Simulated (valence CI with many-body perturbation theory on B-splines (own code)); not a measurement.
## Cn8+: E2, M1 decay

Calculated by relativistic CI+MBPT: four valence electrons over a frozen Dirac-Fock core [Rn] 5f14, radial functions for each j: 9 s, 9 p, 10 d, 8 f, 5 g, 3 h, 1 i, with the one-electron correlation potential Σ1, the two-electron term Σ2, the three-electron term Σ3, Breit, model QED; selected CI, second order for the rest, scaled by the run's own slope (own B-spline code, finite nucleus).

No measured levels were compared; by estimate terms of the open shell hold to 2 to 4 % of their energy, and close levels can change places; different configurations can be misplaced against each other by 1,000 to 8,000 cm⁻¹. Core correlation moves these levels by up to 15000 cm⁻¹, and in measured spectra 5 to 20 % of such shifts remained as error; rates that hang on mixing are uncertain with them. The start configuration was taken from a lighter ion of the sequence.

Lines 1 to 50 of 119 in falling wavelength, among levels below 222780 cm⁻¹, chosen from the decays that carry over 1 % of a level's rate. Wavelengths and rates use the calculated energies, so an error of 2000 cm⁻¹ moves a line at 3160 nm by 63 % and its rate by three times that or more. Electric multipoles are in the length gauge, E1 and E2 with the static RPA response of the core. Weak lines are less certain than strong ones. Lines between different terms over intervals too small for the method are left out, as are lines whose strength nearly cancels.

Levels are named by their leading jj configuration (3d3/2^4 stands for four electrons in 3d with j = 3/2), which in mixed levels can hold well under half, so a name can repeat and another be missing. Letters in brackets count levels of one name in rising energy.

| λ vac (nm) | Upper | Lower | Type | A (s⁻¹) | Branch % |
| --- | --- | --- | --- | --- | --- |
| 3160 | (6d3/2^3 6d5/2) J=3 | (6d3/2^3 6d5/2) J=4 | M1 | 3.43e-01 | 20.5 |
| 2745 | (6d3/2^2 6d5/2^2) J=6 | (6d3/2^2 6d5/2^2) J=5 | M1 | 3.88e-01 | 46.8 |
| 2379 | (6d3/2^3 6d5/2) J=3 | (6d3/2^3 6d5/2) J=2 | M1 | 1.32e+00 | 78.9 |
| 985.6 | (6d3/2^2 6d5/2^2) J=1 | (6d3/2^2 6d5/2^2) J=0 [a] | M1 | 1.49e+01 | 1.8 |
| 841.9 | (6d3/2^3 6d5/2) J=2 | (6d3/2^3 6d5/2) J=1 | M1 | 3.88e+01 | 93.2 |
| 799.5 | (6d3/2^2 6d5/2^2) J=4 [b] | (6d3/2^2 6d5/2^2) J=3 [a] | M1 | 1.54e+01 | 8.8 |
| 736.7 | (6d3/2^2 6d5/2^2) J=2 [d] | (6d3/2^2 6d5/2^2) J=2 [c] | M1 | 1.67e+01 | 5.9 |
| 725.1 | (6d3/2^2 6d5/2^2) J=4 [b] | (6d3/2^2 6d5/2^2) J=4 [a] | M1 | 3.11e+00 | 1.8 |
| 697.6 | (6d3/2 6d5/2^3) J=3 [b] | (6d3/2 6d5/2^3) J=3 [a] | M1 | 1.52e+01 | 1.2 |
| 695.7 | (6d3/2^2 6d5/2^2) J=2 [b] | (6d3/2^2 6d5/2^2) J=2 [a] | M1 | 1.68e+01 | 7.2 |
| 667.0 | (6d3/2 6d5/2^3) J=3 [c] | (6d3/2 6d5/2^3) J=2 [a] | M1 | 2.65e+01 | 2.3 |
| 639.7 | (6d3/2^2 6d5/2^2) J=4 [c] | (6d3/2^2 6d5/2^2) J=3 [b] | M1 | 1.24e+01 | 2.2 |
| 547.8 | (6d3/2 6d5/2^3) J=1 [b] | (6d3/2 6d5/2^3) J=0 | M1 | 4.20e+01 | 2.4 |
| 448.2 | (6d3/2^2 6d5/2^2) J=4 [c] | (6d3/2^2 6d5/2^2) J=5 | M1 | 1.39e+01 | 2.4 |
| 441.5 | (6d3/2^2 6d5/2^2) J=0 [b] | (6d3/2 6d5/2^3) J=1 [a] | M1 | 5.65e+01 | 6.9 |
| 401.6 | (6d3/2^2 6d5/2^2) J=4 [a] | (6d3/2^3 6d5/2) J=3 | M1 | 7.90e+01 | 12.0 |
| 399.0 | (6d3/2^2 6d5/2^2) J=2 [d] | (6d3/2^2 6d5/2^2) J=3 [b] | M1 | 2.03e+01 | 7.2 |
| 396.0 | (6d3/2^2 6d5/2^2) J=2 [d] | (6d3/2^2 6d5/2^2) J=2 [b] | M1 | 3.34e+01 | 11.9 |
| 394.2 | (6d3/2 6d5/2^3) J=3 [a] | (6d3/2^2 6d5/2^2) J=4 [b] | M1 | 5.56e+01 | 2.6 |
| 385.0 | (6d3/2 6d5/2^3) J=3 [c] | (6d3/2 6d5/2^3) J=4 [a] | M1 | 4.67e+01 | 4.1 |
| 383.8 | (6d3/2^2 6d5/2^2) J=2 [c] | (6d3/2^2 6d5/2^2) J=2 [a] | M1 | 4.03e+01 | 3.0 |
| 381.9 | (6d3/2^2 6d5/2^2) J=3 [a] | (6d3/2^3 6d5/2) J=3 | M1 | 3.90e+02 | 55.1 |
| 377.7 | (6d3/2 6d5/2^3) J=2 [a] | (6d3/2^2 6d5/2^2) J=2 [c] | M1 | 8.41e+01 | 4.7 |
| 372.8 | (6d3/2 6d5/2^3) J=1 [b] | (6d3/2^2 6d5/2^2) J=2 [d] | M1 | 2.24e+02 | 13.0 |
| 366.2 | (6d3/2^2 6d5/2^2) J=4 [c] | (6d3/2^2 6d5/2^2) J=3 [a] | M1 | 1.22e+01 | 2.1 |
| 363.7 | (6d3/2^2 6d5/2^2) J=2 [a] | (6d3/2^3 6d5/2) J=2 | M1 | 2.33e+02 | 18.1 |
| 358.5 | (6d3/2 6d5/2^3) J=3 [c] | (6d3/2^2 6d5/2^2) J=2 [d] | M1 | 4.39e+01 | 3.9 |
| 356.3 | (6d3/2^2 6d5/2^2) J=4 [a] | (6d3/2^3 6d5/2) J=4 | M1 | 5.81e+02 | 88.0 |
| 351.8 | (6d3/2^3 6d5/2) J=1 | (6d3/2^4) J=0 | M1 | 6.32e+02 | 100.0 |
| 349.8 | (6d3/2^2 6d5/2^2) J=4 [c] | (6d3/2^2 6d5/2^2) J=4 [a] | M1 | 1.93e+02 | 33.8 |
| 344.2 | (6d3/2 6d5/2^3) J=3 [b] | (6d3/2^2 6d5/2^2) J=2 [c] | M1 | 1.58e+01 | 1.3 |
| 329.4 | (6d3/2 6d5/2^3) J=1 [a] | (6d3/2^2 6d5/2^2) J=2 [b] | M1 | 1.17e+02 | 4.6 |
| 329.1 | (6d3/2^2 6d5/2^2) J=3 [a] | (6d3/2^3 6d5/2) J=2 | M1 | 3.15e+02 | 44.6 |
| 320.6 | (6d3/2 6d5/2^3) J=5 | (6d3/2^2 6d5/2^2) J=4 [b] | M1 | 3.42e+02 | 34.9 |
| 297.0 | (6d3/2 6d5/2^3) J=4 [a] | (6d3/2^2 6d5/2^2) J=5 | M1 | 7.04e+01 | 4.2 |
| 291.2 | (6d3/2^2 6d5/2^2) J=5 | (6d3/2^3 6d5/2) J=4 | M1 | 3.81e+02 | 99.3 |
| 285.2 | (6d3/2 6d5/2^3) J=5 | (6d3/2^2 6d5/2^2) J=6 | M1 | 1.83e+02 | 18.6 |
| 277.2 | (6d3/2 6d5/2^3) J=1 [a] | (6d3/2^2 6d5/2^2) J=1 | M1 | 5.10e+02 | 20.0 |
| 276.6 | (6d3/2^2 6d5/2^2) J=1 | (6d3/2^3 6d5/2) J=2 | M1 | 7.91e+02 | 97.0 |
| 272.2 | (6d3/2^2 6d5/2^2) J=2 [d] | (6d3/2^2 6d5/2^2) J=3 [a] | M1 | 4.06e+00 | 1.4 |
| 270.4 | (6d3/2 6d5/2^3) J=6 | (6d3/2^2 6d5/2^2) J=6 | M1 | 3.97e+02 | 44.1 |
| 267.9 | (6d3/2 6d5/2^3) J=3 [c] | (6d3/2^2 6d5/2^2) J=4 [c] | M1 | 3.99e+02 | 35.1 |
| 265.5 | (6d3/2^2 6d5/2^2) J=2 [b] | (6d3/2^3 6d5/2) J=3 | M1 | 6.49e+00 | 2.8 |
| 265.5 | (6d3/2^2 6d5/2^2) J=2 [b] | (6d3/2^3 6d5/2) J=3 | E2 | 4.19e+00 | 1.8 |
| 264.1 | (6d3/2^2 6d5/2^2) J=3 [b] | (6d3/2^3 6d5/2) J=3 | M1 | 8.24e+01 | 15.0 |
| 264.0 | (6d3/2 6d5/2^3) J=3 [a] | (6d3/2^2 6d5/2^2) J=3 [a] | M1 | 7.69e+02 | 36.7 |
| 264.0 | (6d3/2^2 6d5/2^2) J=0 [a] | (6d3/2^3 6d5/2) J=1 | M1 | 2.12e+03 | 100.0 |
| 263.4 | (6d3/2 6d5/2^3) J=2 [a] | (6d3/2^2 6d5/2^2) J=3 [b] | M1 | 4.53e+02 | 25.3 |
| 263.3 | (6d3/2^2 6d5/2^2) J=6 | (6d3/2^3 6d5/2) J=4 | E2 | 4.41e-01 | 53.2 |
| 262.1 | (6d3/2 6d5/2^3) J=2 [a] | (6d3/2^2 6d5/2^2) J=2 [b] | M1 | 3.79e+02 | 21.2 |

The run behind this needed 5.7 min of wall time on one thread of Intel Xeon at 2.3 GHz. The host was shared with other jobs, which can slow a run.
